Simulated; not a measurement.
The same molecule with X = B, Al, Ga, In. PBE0-D4/def2-TZVP geometries, multiplicity 1. Each molecule was computed in one conformer, which needn't be the lowest.

Elements past krypton have def2 core potentials. Scalar relativity is left out up to krypton.

```json
{"X": "Al", "molecule": "`CC[O][AlH2]`", "mean X–H bond length / Å": "1.581", "mean X–O bond length / Å": "1.687", "HOMO energy (PBE0/def2-TZVPP) / eV": "-8.02", "zero-point energy (PBE0-D4/def2-TZVP) / kJ/mol": "220.0", "HOMO–LUMO gap (PBE0/def2-TZVPP) / eV": "7.06"}
{"X": "Ga", "molecule": "`CC[O][GaH2]`", "mean X–H bond length / Å": "1.559", "mean X–O bond length / Å": "1.780", "HOMO energy (PBE0/def2-TZVPP) / eV": "-7.74", "zero-point energy (PBE0-D4/def2-TZVP) / kJ/mol": "219.5", "HOMO–LUMO gap (PBE0/def2-TZVPP) / eV": "6.61"}
{"X": "In", "molecule": "`CC[O][InH2]`", "mean X–H bond length / Å": "1.708", "mean X–O bond length / Å": "1.986", "HOMO energy (PBE0/def2-TZVPP) / eV": "-7.23", "zero-point energy (PBE0-D4/def2-TZVP) / kJ/mol": "213.9", "HOMO–LUMO gap (PBE0/def2-TZVPP) / eV": "5.76"}
```

(1) Give the row for X = B, `BOCC`. (An estimate is asked.)

## Answers

(1) The program gave:
```tsv
X	molecule	mean X–H bond length / Å	mean X–O bond length / Å	HOMO energy (PBE0/def2-TZVPP) / eV	zero-point energy (PBE0-D4/def2-TZVP) / kJ/mol	HOMO–LUMO gap (PBE0/def2-TZVPP) / eV
B	`BOCC`	1.201	1.339	-8.52	242.4	8.21
```

From B to In the mean X–H bond length isn't monotonic: highest at In, lowest at B; the mean X–O bond length rises at each step, by 0.647 Å in all; the HOMO energy (PBE0/def2-TZVPP) rises at each step, by 1.29 eV in all; the zero-point energy (PBE0-D4/def2-TZVP) falls at each step, by 28.5 kJ/mol in all; the HOMO–LUMO gap (PBE0/def2-TZVPP) falls at each step, by 2.45 eV in all. Bonds lengthen as the atom grows down the group.

Positive LUMOs are unbound, so they and the gaps depend on the basis.

Wall-clock times of runs on species here (11 atoms): PBE0-D4/def2-TZVPP single point (4 runs), 1.7 to 4.4 s each; PBE0-D4/def2-TZVP relaxation (4 runs), 19 to 45 s each; PBE0-D4/def2-TZVP vibrational analysis (4 runs), 76 s to 5.3 min each. They ran on 2 to 4 threads of Arm Neoverse V1 (where recorded). Some hosts were shared, and the program was a development build.
